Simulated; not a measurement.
F6In2, singlet, geometry from GFN2-xTB (such geometries of metal compounds can be far from the true shape) (core potentials on In); B3LYP5/def2-SVP.

Input for the program:
Input:
```yaml
crystal:
  periodic: [false, false, false]
  atoms:
    - {symbol: In, position_ang: [1.74099169, -0.01457952, -0.01075357]}
    - {symbol: In, position_ang: [-1.74099169, 0.01457952, 0.01075357]}
    - {symbol: F, position_ang: [0.01100929, 1.31810804, -0.00467725]}
    - {symbol: F, position_ang: [2.57153792, 0.70450355, 1.59715992]}
    - {symbol: F, position_ang: [2.53945477, -0.74730434, -1.62872896]}
    - {symbol: F, position_ang: [-0.01100929, -1.31810804, 0.00467725]}
    - {symbol: F, position_ang: [-2.55148641, -0.69320596, 1.63384055]}
    - {symbol: F, position_ang: [-2.55950628, 0.73600675, -1.60227151]}
basis:
  gaussian:
    orbitals: def2-SVP
hamiltonian:
  xc: b3lyp5
```

Problem. Predict the main parts of the log of this run.

Solution. 
```
Functional definition: B3LYP5
1434 factors; integrals over basis functions are off by at most 4.0e-4 eV
mean field evaluation 1: about -26621.2365 eV, gradient 8.7e1 eV
mean field evaluation 2: about -26574.7353 eV, gradient 1.9e2 eV
mean field evaluation 4: about -26634.0426 eV, gradient 1.0e1 eV
mean field evaluation 8: about -26634.2888 eV, gradient 2.0e-1 eV
mean field evaluation 16: about -26634.2889 eV, gradient 6.6e-5 eV
mean field -26634.28888258 eV, -978.7920630654 hartree, gradient 4.3e-5 eV, S^2 0.000000; 0 other end points of the search recorded, 0 dependent functions left out
reference -26634.28921607 eV, -978.7920753209 hartree; 48, 48 occupied and 88, 88 virtual orbitals, 1434 factors
Total energy: -26634.28921607 eV, -978.7920753209 hartree
```
